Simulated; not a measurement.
Isolated molecules relaxed with PBE0-D4/def2-TZVP; ΔE leaves out vibrations. CCSD(T)/CBS is the MP2 limit (def2-TZVPP, def2-QZVPP) plus CCSD(T) − MP2 in def2-TZVPP, frozen cores. Functionals use def2-TZVPP. For Ge outer-core shells are correlated without core-valence functions, which leaves a few kJ/mol of doubt a bond. Scalar relativity is left out up to krypton. One conformer a species, not always the lowest.

`[AlH2][SiH2][GeH3]` + `CB[SiH2][AlH2]` → `CB[SiH2][SiH2][AlH2]` + `[AlH2][GeH3]`  (redistribution)

```json
{"level": "r2SCAN", "ΔE (eV)": "-0.04"}
{"level": "r2SCANh", "ΔE (eV)": "-0.04"}
{"level": "LC-ωPBE", "ΔE (eV)": "-0.05"}
{"level": "MP2/def2-TZVPP", "ΔE (eV)": "-0.06"}
```

Question: What does CCSD(T)/CBS give? (Best estimate.)

Answer: Computed: -0.07 eV. The listed levels differ from it by 0.03, 0.03, 0.02, 0.01 eV.

Largest T1 diagnostic among the species: 0.014.

Leaving LDA and LC-ωPBE aside and taking each functional with its dispersion term where it has one, the values, not all of them listed here, spread over 0.11 eV, from ωB97M-V to B2PLYP. LDA lies −0.15 eV from PBE without D4. In def2-TZVPP, CCSD(T) changes the Hartree–Fock value by −0.13 eV (the triples alone add −0.02 eV) and MP2 changes it by −0.14 eV.

CCSD(T)/CBS has its own doubt, a few kJ/mol and more with outer-core shells, so smaller differences from it don't rank the levels.

Wall times of runs on species here (7 to 15 atoms): LC-wPBE/def2-TZVPP single point (3 runs), 3.4 to 4.7 s each; B97M-V/def2-TZVPP single point (4 runs), 2.7 to 17 s each; PBE0-D4/def2-TZVP relaxation (4 runs), 3.8 s to 1.9 min each; CCSD(T)/def2-TZVPP single point (4 runs), 8 s to 20 min each. They ran on 2 to 4 threads of Arm Neoverse V1 or Arm Neoverse V2 (where recorded). Some hosts were shared with other jobs. The program was a development build.
